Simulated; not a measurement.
Values are calculated unless marked as measured or tabulated.
Problem. The mean radii <r> (bohr) of the occupied orbitals of an atom or ion are listed with their occupations. Level of theory: non-relativistic Kohn-Sham, PBE, spin-polarised, spherical densities, point nucleus (a radial shooting solver on a logarithmic mesh with Libxc functionals).

| orbital | occ. | <r> |
|---|---|---|
| 1s up | 1 | 0.01662 |
| 1s down | 1 | 0.01662 |
| 2s up | 1 | 0.06959 |
| 2s down | 1 | 0.06959 |
| 2p up | 3 | 0.05869 |
| 2p down | 3 | 0.05869 |
| 3s up | 1 | 0.1734 |
| 3s down | 1 | 0.1734 |
| 3p up | 3 | 0.1645 |
| 3p down | 3 | 0.1645 |
| 3d up | 5 | 0.1426 |
| 3d down | 5 | 0.1426 |
| 4s up | 1 | 0.3706 |
| 4s down | 1 | 0.3706 |
| 4p up | 3 | 0.3702 |
| 4p down | 3 | 0.3702 |
| 4d up | 5 | 0.3669 |
| 4d down | 5 | 0.3669 |
| 4f up | 7 | 0.3546 |
| 4f down | 7 | 0.3545 |
| 5s up | 1 | 0.7571 |
| 5s down | 1 | 0.7569 |
| 5p up | 3 | 0.7856 |
| 5p down | 3 | 0.7856 |
| 5d up | 5 | 0.8559 |
| 5d down | 4 | 0.8562 |

Name the element and its charge. Open shells, if any, are filled with parallel spins first.

Solution. Z = 91, protactinium, charge +14: Pa14+ in [Xe] 4f14 5d9. The 1s radius gives Z: for a bare nucleus <r> = 1.5/Z, 0.01648 bohr for Z = 91, and screening makes it slightly larger (0.01662 here). The occupations add up to 77, and the charge is Z minus that.

The calculation behind this needed 0.25 s on one thread (processor not recorded).
